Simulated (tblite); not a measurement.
Compound: C₄H₇NS₂Si.
Geometry (GFN2-xTB, Å), atoms numbered from 1 in this order:
```
atom  x, y, z in Å
C1     2.076    0.775    1.551
S2     2.460   -0.842    0.804
S3     0.608   -1.463    0.229
C4     0.438   -0.692   -1.352
C5    -0.723   -0.211   -1.781
Si6   -2.282   -0.176   -0.728
C7    -1.762    0.738    0.821
N8    -1.409    1.312    1.748
H9     1.792    1.478    0.774
H10    1.272    0.659    2.271
H11    2.985    1.103    2.044
H12    1.356   -0.669   -1.921
H13   -0.757    0.195   -2.784
H14   -3.302    0.645   -1.382
H15   -2.757   -1.496   -0.314
```

Level: GFN2-xTB in tblite, geometry and Hessian alike; calculated harmonic values, unscaled, isolated species. The method is semi-empirical: single wavenumbers can be off by several per cent or more. Modes of hydrogen on silicon can be 10 to 20 % off. One conformer, not necessarily the lowest.

Harmonic wavenumbers (cm⁻¹): 38.5, 43.7, 67.2, 81.4, 108.5, 129.4, 177.9, 224.0, 262.2, 306.4, 352.6, 441.9, 502.4, 529.7, 568.3, 609.5, 660.5, 700.8, 705.4, 714.9, 756.8, 801.9, 891.2, 939.6, 943.3, 1141.9, 1264.6, 1315.5, 1436.4, 1442.8, 1605.7, 2260.3, 2271.6, 2352.5, 3033.5, 3035.9, 3049.0, 3050.7, 3064.2.

A = 1880, B = 821.8, C = 646.4 MHz; mass 160.979 u (most abundant isotopes); point group C1, symmetry number 1.

What is the zero-point energy?

Half the sum of the wavenumbers: 20941 cm⁻¹ = 250.51 kJ/mol.

Give the ideal-gas entropy at 273.15 K and 1 bar in the rigid-rotor, harmonic-oscillator model (classical rotation).

Translation 170.41, rotation 125.07, vibration 149.08: S = 444.6 J/(mol K).

And Cp and H(273.15 K) − H(0)?

Cp = 163.89 J/(mol K), of which vibrations give 130.63 (their classical limit is 39 R = 324.3); H(273.15 K) − H(0) = 29.09 kJ/mol without the zero-point energy, 20.00 from vibrations.

Blend soft modes into free rotors: weight 1/[1 + (100 cm⁻¹/ν̃)⁴] for the oscillator and the rest for a rotor with moment μB/(μ + B), μ = h/(8π²ν), B = 10⁻⁴⁴ kg m². What vibrational entropy results?

131.68 J/(mol K) in place of 149.08, which changes −T·S at 273.15 K by +4.75 kJ/mol.

Which modes carry the vibrational entropy at 273.15 K?

38.5 cm⁻¹: 21.59; 43.7 cm⁻¹: 20.55; 67.2 cm⁻¹: 16.99; 81.4 cm⁻¹: 15.42; 108.5 cm⁻¹: 13.08; 129.4 cm⁻¹: 11.66 J/(mol K); the other 33 give 49.79 together.

What must be added to the electronic energy to get the Gibbs energy at 273.15 K and 1 bar?

ZPE + [H(273.15 K) − H(0)] − T·S = 250.51 + 29.09 − 121.43 = 158.17 kJ/mol.

Hindered rotation and anharmonicity are outside this model. Other conformers, if any are populated, would add a mixing term that is left out. The structure is chiral; the term R ln 2 for an equal mix with its mirror image is left out.

Hardware: one thread, Intel Xeon at 2.50 GHz (x86_64), shared host with 64 logical CPUs at a one-minute load of 28. Cost: 4.3 s wall, 1.9 s CPU. This covers the Hessian and the dipole derivatives.
